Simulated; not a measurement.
Consider the substitution at a C–Ga bond: `[CH3][Ga]([SH])[CH2]F` + `S[SiH2]Cl` → `FCS[SiH2]Cl` + `[CH3][GaH][SH]`.

Isolated molecules relaxed with PBE0-D4/def2-TZVP; ΔE leaves out vibrations. CCSD(T)/CBS is the MP2 limit (def2-TZVPP, def2-QZVPP) plus CCSD(T) − MP2 in def2-TZVPP, frozen cores. For Ga outer-core shells are correlated without core-valence functions, which leaves a few kJ/mol of doubt a bond. Scalar relativity is left out up to krypton. Each species was taken in one conformer, which may not be the lowest.

```csv
species,HF/CBS(def2) energy (Eh)
`[CH3][Ga]([SH])[CH2]F`,-2499.63248
`S[SiH2]Cl`,-1147.86720
`FCS[SiH2]Cl`,-1285.80768
`[CH3][GaH][SH]`,-2361.68536
```

Problem. Work out ΔE.

Solution. ΔE = (-1285.80768) + (-2361.68536) − (-2499.63248) − (-1147.86720) = 0.00664 Eh = +0.18 eV. CCSD(T)/CBS gives +0.22 eV.

Largest T1 diagnostic among the species: 0.012.

The D4 term adds −0.03 eV with B3LYP and −0.01 eV with PBE0; it sums over pairs of atoms, weighted by their polarisabilities, and B3LYP, whose exchange is more repulsive, gets the larger term.

B3LYP here is the variant with VWN-RPA as its local correlation; programs differ in this.

Wall-clock times of runs on species here (6 to 11 atoms): PBE0-D4/def2-TZVPP single point (4 runs), 1.9 to 3.9 s each; CCSD(T)/def2-TZVPP single point (4 runs), 13 s to 4.8 min each. They ran on 2 to 4 threads of Arm Neoverse V1 or Arm Neoverse V2 (where recorded). Some hosts were shared, and the program was a development build.
